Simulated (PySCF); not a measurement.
A PySCF script (with the pyscf-properties extension) for the NMR shieldings of C6H14NOP, on a GFN2-xTB geometry:

```python
import basis_set_exchange as bse
import numpy as np
from pyscf import gto, dft
from pyscf.prop import nmr

atoms = """
C    -2.597810   -1.289642   -0.754511
C    -1.116849   -0.989505   -0.966121
N    -0.567539   -0.169809    0.092780
C    -0.823118    1.248593   -0.014693
C    -0.223775    2.035827    1.133956
P     0.310718   -0.836088    1.351699
O     0.383977   -2.276301    1.127190
C     2.669933   -0.234624   -0.633435
C     3.180127   -0.059070    0.570675
H    -2.960859   -1.935284   -1.549516
H    -2.734016   -1.796227    0.198252
H    -3.189400   -0.376761   -0.753293
H    -0.560919   -1.930112   -0.965514
H    -0.961291   -0.487739   -1.927356
H    -0.404157    1.606532   -0.965071
H    -1.906290    1.416988   -0.047988
H    -0.651279    1.713454    2.079381
H     0.851892    1.889392    1.170691
H    -0.431798    3.094518    0.997585
H     2.445571   -1.217941   -1.013997
H     2.460008    0.592068   -1.293790
H     3.402791   -0.891346    1.218361
H     3.419331    0.920062    0.954793
"""
names = dict.fromkeys(["C", "N", "P", "O", "H"], "pcSseg-1")
basis = {el: gto.basis.parse(bse.get_basis(n, elements=[el], fmt="nwchem")) for el, n in names.items()}
mol = gto.M(atom=atoms, basis=basis, charge=0, verbose=0)
mf = dft.RKS(mol, xc="PBE0")
mf.grids.level = 2
mf.grids.alignment = dft.numint.BLKSIZE   # the property module wants whole blocks of grid points
mf.conv_tol = 1e-9
mf.kernel()

calc = nmr.RKS(mf)   # GIAO
C = mf.mo_coeff
Co = C[:, mf.mo_occ > 0]
resp = mf.gen_response(singlet=True, hermi=2)
def vind(x):   # induced exchange potential for any number of trial vectors
    d = np.einsum("pi,xij,qj->xpq", C, 2 * x.reshape(-1, C.shape[1], Co.shape[1]), Co, optimize=True)
    return np.einsum("xpq,pi,qj->xij", resp(d - d.transpose(0, 2, 1)), C, Co, optimize=True).ravel()
mo1, _ = nmr.rhf.solve_mo1(calc, with_cphf=vind)
sigma = calc.kernel(mo1)
for i, s in enumerate(sigma):   # ppm
    w = np.linalg.eigvalsh((s + s.T) / 2)
    print("%2d %-2s iso %8.1f  s11 %8.1f  s22 %8.1f  s33 %8.1f" % (i, mol.atom_pure_symbol(i), w.mean(), *w))
```

**Question.** Give the expected output.

**Answer.** 
```
 0 C  iso    169.5  s11    145.6  s22    175.4  s33    187.5
 1 C  iso    144.8  s11    110.9  s22    154.4  s33    169.0
 2 N  iso     75.0  s11   -123.7  s22    170.9  s33    178.0
 3 C  iso    140.0  s11    118.6  s22    135.4  s33    166.0
 4 C  iso    170.0  s11    165.3  s22    170.7  s33    173.9
 5 P  iso     16.2  s11   -378.7  s22    199.9  s33    227.3
 6 O  iso    -85.0  s11   -481.1  s22    -99.9  s33    326.0
 7 C  iso     48.6  s11    -76.9  s22     48.4  s33    174.3
 8 C  iso     49.4  s11    -76.8  s22     51.3  s33    173.8
 9 H  iso     30.7  s11     26.5  s22     27.4  s33     38.4
10 H  iso     30.8  s11     26.4  s22     29.6  s33     36.2
11 H  iso     30.3  s11     25.3  s22     30.1  s33     35.3
12 H  iso     26.7  s11     22.6  s22     27.5  s33     30.2
13 H  iso     29.7  s11     24.6  s22     29.7  s33     34.9
14 H  iso     28.7  s11     24.9  s22     28.1  s33     33.3
15 H  iso     28.1  s11     22.3  s22     29.2  s33     32.7
16 H  iso     30.0  s11     26.0  s22     28.2  s33     35.8
17 H  iso     29.9  s11     24.6  s22     29.1  s33     35.8
18 H  iso     30.3  s11     26.3  s22     27.5  s33     37.0
19 H  iso     26.0  s11     21.8  s22     27.6  s33     28.6
20 H  iso     25.6  s11     21.1  s22     26.9  s33     28.8
21 H  iso     25.5  s11     21.8  s22     26.0  s33     28.8
22 H  iso     25.8  s11     21.9  s22     26.2  s33     29.3
```

These numbers come from an equivalent density-fitted implementation of the same equations, which agrees with the script to about 0.01 ppm for H and up to a few tenths of a ppm for heavy atoms, so last digits may differ.

Size and cost of the density-fitted run: 230 basis functions, of the order of 2.2 core-minutes.
